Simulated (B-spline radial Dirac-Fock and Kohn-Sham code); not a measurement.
**The M5-N67N67 Auger spectrum of Cm³²⁺**

System: curium as Cm³²⁺ in the configuration [Kr] 4d10 4f14 5s2 5p2.

Input file task.json (cfg lists n, l and occupation; rrms is the nuclear radius in fm):

```json
{"items": [{
  "Z": 96,
  "q": 32,
  "cfg": [[1, 0, 2], [2, 0, 2], [2, 1, 6], [3, 0, 2], [3, 1, 6], [3, 2, 10], [4, 0, 2], [4, 1, 6], [4, 2, 10], [4, 3, 14], [5, 0, 2], [5, 1, 2]],
  "A": 247,
  "rrms": 5.8153,
  "do": ["binding", "quiet", "double"]
}]}
```

Launch: `python xray_run.py task.json out`

The computed values come from a radial atomic solver: Dirac-Fock (average of configuration) total-energy differences with a finite nucleus, the Breit interaction including its frequency dependence, and self-energy and vacuum-polarisation corrections. The two-hole levels come from diagonalising the Coulomb interaction among the jj configurations; intensities are independent-particle Coulomb rates. Kinetic energies are from the vacuum level. No correlation. Open outer shells are spectators and are not coupled to the holes.

| kinetic energy (eV) | J | leading jj holes (weight) | leading LS term (weight) |
| --- | --- | --- | --- |
| 2069.8 | 0 | N6N6 (0.94) | ¹S0 (0.66) |
| 2083.3 | 2 | N6N6 (0.94) | ¹D2 (0.47) |
| 2088.9 | 4 | N6N6 (0.99) | ³H4 (0.67) |
| 2093.3 | 1 | N6N7 (1.00) | ³P1 (1.00) |
| 2095.1 | 6 | N6N7 (0.97) | ¹I6 (0.95) |
| 2096.9 | 2 | N6N7 (0.91) | ³P2 (0.57) |
| 2101.7 | 0 | N7N7 (0.94) | ³P0 (0.66) |
| 2102.5 | 3 | N6N7 (1.00) | ³F3 (1.00) |
| 2102.9 | 4 | N6N7 (0.99) | ³F4 (0.36) |
| 2105.0 | 5 | N6N7 (1.00) | ³H5 (1.00) |
| 2111.5 | 2 | N7N7 (0.96) | ¹D2 (0.53) |
| 2117.5 | 4 | N7N7 (1.00) | ³F4 (0.60) |
| 2119.1 | 6 | N7N7 (0.97) | ³H6 (0.95) |

The intensity is shared as follows: 2095.1 eV 42.6 %, 2119.1 eV 21.8 %, 2105.0 eV 9.2 %, 2117.5 eV 9.2 %, 2102.9 eV 6.6 %, 2111.5 eV 3.6 %, 2102.5 eV 2.8 %, 2096.9 eV 1.4 %, 2083.3 eV 1.0 %, 2088.9 eV 0.7 %, 2101.7 eV 0.5 %, 2093.3 eV 0.3 %, 2069.8 eV 0.2 %.

The strongest line, by its leading LS label ¹I6, lies at 2095.1 eV. The mean weight of the leading component is 0.97 in jj and 0.73 in LS coupling, so jj labels describe these levels better.
